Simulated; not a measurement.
## Molecular dynamics of C3H9ClSi

input.yaml

```yaml
crystal:
  periodic: [false, false, false]
  atoms:
    - { symbol: C, position_ang: [-1.349968, 0.219628, 0.666478] }
    - { symbol: C, position_ang: [0.102968, 0.385706, 0.162498] }
    - { symbol: Si, position_ang: [1.195979, -1.060566, 0.693831] }
    - { symbol: C, position_ang: [0.148158, 0.530526, -1.372122] }
    - { symbol: Cl, position_ang: [-0.765031, 2.015859, -1.961944] }
    - { symbol: H, position_ang: [-1.965115, 1.067739, 0.338109] }
    - { symbol: H, position_ang: [-1.376754, 0.175869, 1.762699] }
    - { symbol: H, position_ang: [-1.800773, -0.701458, 0.274041] }
    - { symbol: H, position_ang: [0.517854, 1.308734, 0.595365] }
    - { symbol: H, position_ang: [2.544546, -0.851095, 0.224871] }
    - { symbol: H, position_ang: [0.681326, -2.28538, 0.131333] }
    - { symbol: H, position_ang: [1.192495, -1.152418, 2.13341] }
    - { symbol: H, position_ang: [1.18048, 0.649453, -1.742208] }
    - { symbol: H, position_ang: [-0.318968, -0.331698, -1.877562] }
basis:
  gaussian: { orbitals: STO-3G }
hamiltonian:
  xc: pbe0
  dispersion: d4
md:
  timestep: 0.5
  n_steps: 361
  ensemble: nve_milne
  temperature: 500.0
  initial_velocities: maxwell_boltzmann
  seed: 329955
scf:
  lower_state_search: "off"
```

Run as:

```bash
$ dft run input.yaml --threads 1 --pin off --max-ram 2048MiB --backend cpu --events-out ev --progress --plain --runs-dir out
```

It starts from a relaxed structure.

Output, in part (step lines, the closing report, with atoms numbered from 0):

```
md step     0: t =     0.00 fs  T =   500.0 K  F+E_penalty+E_count = -23382.58861243 eV  E_kin = 0.775560 eV  conserved = -23381.81305244 eV  (13 SCF iters)
[... lines left out ...]
Total energy: -23382.09941627 eV, -859.2763045918 hartree
Atom 0 at    -1.378341     0.239103     0.626132 Å, force    -0.830779    -0.651004     1.379491 eV/Å
Atom 1 at     0.060850     0.365454     0.151564 Å, force     1.386327    -0.347351     0.682374 eV/Å
Atom 2 at     1.225353    -1.083575     0.707297 Å, force    -1.615954    -0.809443    -2.080215 eV/Å
Atom 3 at     0.133828     0.610383    -1.364753 Å, force     1.291229    -3.130814    -1.088988 eV/Å
Atom 4 at    -0.759210     2.001387    -1.958062 Å, force    -1.245201     2.514599    -0.553376 eV/Å
Atom 5 at    -1.942366     1.152339     0.386280 Å, force    -0.166078    -0.306609    -0.453166 eV/Å
Atom 6 at    -1.453011     0.151597     1.740273 Å, force     0.351740    -0.092370    -0.793734 eV/Å
Atom 7 at    -1.835690    -0.678379     0.202618 Å, force    -0.196889     0.658274     0.002519 eV/Å
Atom 8 at     0.505862     1.222694     0.692269 Å, force    -0.080883     0.107010    -0.454645 eV/Å
Atom 9 at     2.478163    -0.915131     0.022401 Å, force     0.177987    -0.024592     0.015204 eV/Å
Atom 10 at     0.681860    -2.467692     0.398052 Å, force     0.521134     1.626007     0.398123 eV/Å
Atom 11 at     1.378418    -0.877171     2.078329 Å, force     0.269427    -0.073373     1.395993 eV/Å
Atom 12 at     1.210383     0.738314    -1.712001 Å, force    -1.236080    -0.346407     0.356287 eV/Å
Atom 13 at    -0.380970    -0.239075    -1.956641 Å, force     1.374020     0.876075     1.194133 eV/Å
Dipole moment:     0.251553    -0.402590     0.257279 e Å
```

The steps, from the saved trajectory:

| time (fs) | T (K) | potential energy less start (eV) | conserved less start (meV/atom) |
| --- | --- | --- | --- |
| 0 | 500 | 0.000 | 0.00 |
| 6.5 | 191 | 0.479 | -0.01 |
| 13 | 216 | 0.441 | 0.00 |
| 19.5 | 371 | 0.199 | -0.01 |
| 26 | 219 | 0.435 | -0.01 |
| 32.5 | 182 | 0.493 | 0.00 |
| 39 | 306 | 0.300 | -0.01 |
| 45.5 | 214 | 0.443 | -0.01 |
| 52 | 176 | 0.503 | 0.00 |
| 58.5 | 278 | 0.344 | -0.01 |
| 65 | 187 | 0.485 | 0.00 |
| 71.5 | 245 | 0.396 | 0.00 |
| 78 | 230 | 0.419 | 0.00 |
| 84.5 | 285 | 0.334 | 0.00 |
| 91 | 210 | 0.450 | 0.00 |
| 97.5 | 324 | 0.274 | -0.01 |
| 104 | 281 | 0.339 | -0.01 |
| 110.5 | 257 | 0.378 | 0.00 |
| 117 | 252 | 0.384 | -0.01 |
| 123.5 | 295 | 0.318 | -0.01 |
| 130 | 208 | 0.453 | 0.00 |
| 136.5 | 241 | 0.402 | -0.01 |
| 143 | 266 | 0.363 | -0.01 |
| 149.5 | 207 | 0.454 | 0.00 |
| 156 | 247 | 0.393 | 0.00 |
| 162.5 | 185 | 0.489 | -0.01 |
| 169 | 255 | 0.380 | 0.00 |
| 175.5 | 255 | 0.379 | 0.00 |

The run went to its last step. The conserved energy stayed within 0.045 meV per atom of its start (net change -0.0046 meV per atom), so the integration is sound. Over the second half the temperature averaged 0.50 of the 500 K drawn at the start: a run that starts near a minimum puts about half its kinetic energy into the potential. A run of 0.18 ps of so small a system gives no equilibrium averages. Limits of this set-up: minimal basis.

The same pairs are bonded in the first frame and the last. Pairs count as bonded within 1.25 times the sum of covalent radii (0.12 Å more for H–H).

Last frame:

```xyz
14
Properties=species:S:1:pos:R:3
C -1.378 0.239 0.626
C 0.061 0.365 0.152
Si 1.225 -1.084 0.707
C 0.134 0.610 -1.365
Cl -0.759 2.001 -1.958
H -1.942 1.152 0.386
H -1.453 0.152 1.740
H -1.836 -0.678 0.203
H 0.506 1.223 0.692
H 2.478 -0.915 0.022
H 0.682 -2.468 0.398
H 1.378 -0.877 2.078
H 1.210 0.738 -1.712
H -0.381 -0.239 -1.957
```

The run took 14 min on 1 thread of Arm Neoverse V1, on a shared host, peak memory 0.098 GiB.
